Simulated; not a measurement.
Reactions of `[CH3][AlH][OH]`.

Program: an electronic-structure code. Geometries: PBE0-D4/def2-TZVP. ΔE: electronic, gas phase. CBS: MP2 limit from def2 TZ/QZ plus the TZ coupled-cluster correction, frozen cores. This one scheme is used for every species. Functionals use def2-TZVPP. Triplets are unrestricted, without spin–orbit coupling. Elements past krypton have def2 core potentials. For Mg, Sn outer-core shells are correlated without core-valence functions, which leaves a few kJ/mol of doubt a bond. Each species was taken in one conformer, which may not be the lowest.

| reaction | CCSD(T)/CBS(def2) (kJ/mol) |
| --- | --- |
| `[CH3][AlH][OH]` + H₂O → `[OH][AlH][OH]` + CH₄ | ? |
| `[CH3][AlH][OH]` + `[NH2][SnH3]` → `C[NH][SnH3]` + `[OH][AlH2]` | 90 |
| `[CH3][AlH][OH]` + HCl → `[OH][AlH][Cl]` + CH₄ | -174 |
| `[CH3][AlH][OH]` + `[OH][Mg][SH]` → `C[O][Mg][SH]` + `[OH][AlH2]` | ? |
| `[CH3][AlH][OH]` + H₂ → `[OH][AlH2]` + CH₄ | ? |
| `[CH3][AlH][OH]` → `[CH2]` (triplet) + `[OH][AlH2]` | 482 |
| `[CH3][AlH][OH]` + `[NH2][AlH2]` → `[CH3][AlH][NH][AlH2]` + H₂O | 41 |
| `[CH3][AlH][OH]` + `O[SiH2][SiH3]` → `[CH3][AlH][O][SiH2][SiH3]` + H₂O | -28 |
| `[CH3][AlH][OH]` + `NBO` → `[CH3][AlH][O]BN` + H₂O | -4 |
| `[CH3][AlH][OH]` + `O[SiH2]O` → `[CH3][AlH][O][SiH2]O` + H₂O | -25 |

Fill in the missing values. (Best estimate.)

The program gave: `[CH3][AlH][OH]` + H₂O → `[OH][AlH][OH]` + CH₄: -141.9 kJ/mol; `[CH3][AlH][OH]` + `[OH][Mg][SH]` → `C[O][Mg][SH]` + `[OH][AlH2]`: +105.7 kJ/mol; `[CH3][AlH][OH]` + H₂ → `[OH][AlH2]` + CH₄: -20.9 kJ/mol.

Largest T1 diagnostic: 0.013, for `[NH2][SnH3]`.

Wall-clock times of runs on species here (2 to 14 atoms): PBE0-D4/def2-TZVPP single point (21 runs), 0.05 to 6 s each; PBE0-D4/def2-TZVP vibrational analysis (19 runs), 0.15 s to 3.6 min each. They ran on 2 to 4 threads of various AMD EPYC, Arm Neoverse and Intel Xeon processors (where recorded). Some hosts were shared, so the times are rough. The program was a development build.
